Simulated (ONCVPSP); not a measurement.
## PBEsol ONCV dataset for Ac (Z = 89), fully relativistic all-electron reference.

```json
{
  "Element": "Ac",
  "Generator": "ONCVPSP 4.0.1",
  "Type": "optimised norm-conserving Vanderbilt (ONCV)",
  "Functional": "PBEsol",
  "Relativity": "fully relativistic",
  "Frozen core": "[Xe] 4f14 5d10",
  "Valence charge": "11",
  "Reference configuration": "6s2 6p6 6d1 7s2",
  "Partial waves": "6s+7s: rc 2.40 bohr, ncon 4, nbas 9, qcut 4.9 1/bohr, 2 projectors; 6p: rc 2.45 bohr, ncon 4, nbas 8, qcut 6.5 1/bohr, 1 projector; 6d: rc 3.15 bohr, ncon 4, nbas 8, qcut 2.8 1/bohr, 1 projector; f scattering state at 0.09 Ha: rc 2.85 bohr, ncon 4, nbas 7, qcut 3.9 1/bohr, 1 projector",
  "Local potential": "polynomial inside 2.25 bohr (lpopt 5, dvloc0 1 Ha)",
  "Core correction": "Teter function, fcfact 5.25, rcfact 1.45"
}
```

Open shells are filled in proportion to 2j + 1.

All-electron outer shells of the reference configuration (PBEsol, scalar-relativistic, ld1.x):

```json
{"shell": "5d", "level (eV)": "-80.10", "outermost node (bohr)": "0.45", "outermost maximum (bohr)": "0.86"}
{"shell": "6s", "level (eV)": "-40.65", "outermost node (bohr)": "0.83", "outermost maximum (bohr)": "1.45"}
{"shell": "6p", "level (eV)": "-20.14", "outermost node (bohr)": "0.95", "outermost maximum (bohr)": "1.75"}
{"shell": "7s", "level (eV)": "-3.97", "outermost node (bohr)": "1.90", "outermost maximum (bohr)": "3.76"}
{"shell": "6d", "level (eV)": "-2.27", "outermost node (bohr)": "1.17", "outermost maximum (bohr)": "2.65"}
```

(1) Estimate the cutoffs (Ha) at which the residual kinetic energy of the hardest occupied pseudo-wave falls to 1 and 0.1 mHa per electron.

(2) What does a ghost test show?

(3) Which valence shell sets the plane-wave cutoff?

## Answers

(1) 12 Ha and 15 Ha.

(2) No bound ghost flagged; GHOST(+) flagged for s at 114.6 eV, p1/2 at 529.6 eV.

(3) 6p: 12 Ha for 1 mHa per electron, against 9 Ha for 6s.

Its largest configuration-test error is -24 meV (6s2 6p6 6d1 7s1 7p1). 1 of 4 tests not solved or not reliable.

The ONCVPSP run behind this took 9.2 s of wall time on one thread (processor not recorded).
